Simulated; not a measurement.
## Ligand exchange: CHFO + C3H9BO → CH2O2 + C3H8BF

Species: CHFO `O=CF`, singlet; C3H9BO `CCB(C)O`, singlet; CH2O2 (formic acid) `O=CO`, singlet; C3H8BF `CCB(C)F`, singlet. The partners trade F for OH: C–F and B–OH bonds give way to C–OH and B–F.

Shapes, held fixed at every level: PBE0-D4/def2-TZVP. Flexible molecules stand in one conformer, not always the lowest. Programs: an electronic-structure code. The zero-point and thermal change to 298 K, harmonic and unscaled (PBE0-D4/def2-TZVP), is +0.6 kJ/mol.

| level | kind | ΔH(298 K) (kJ/mol) | less CCSD(T)/CBS estimate |
| --- | --- | --- | --- |
| HF/def2-TZVPP | Hartree–Fock | -50.3 | -12.5 |
| SPW92/def2-TZVPP | LDA | -37.5 | +0.3 |
| B3LYP-D4/def2-TZVPP | global hybrid | -40.0 | -2.2 |
| r2SCAN0-D4/def2-TZVPP | global hybrid | -42.1 | -4.3 |
| wB97M-V/def2-TZVPP | range-separated hybrid | -38.5 | -0.7 |
| MP2/def2-SVP | perturbation theory | -38.3 | -0.5 |
| CCSD/def2-SVP | coupled cluster or CI | -38.8 | -1.0 |
| CCSD(T)/CBS estimate | coupled cluster or CI | -37.8 | 0.0 |

The highest level, CCSD(T)/CBS estimate, gives ΔH(298 K) = -37.8 kJ/mol; the levels span -50.3 to -37.5. The column of differences is taken from that level and isn't an error. No measured value is set beside it here. The CBS estimate extrapolates MP2 from def2-TZVPP and def2-QZVPP and adds CCSD(T) − MP2 in the triple-zeta set, cores frozen.

Time and hardware: 28 of the runs behind this (inputs of 4 to 14 atoms) needed 0.3 s to 4.1 min of wall time each (median 3.6 s), on 2 to 4 threads of various AMD EPYC, Arm Neoverse and Intel Xeon processors (where recorded). Some hosts were shared, and the program was a development build.
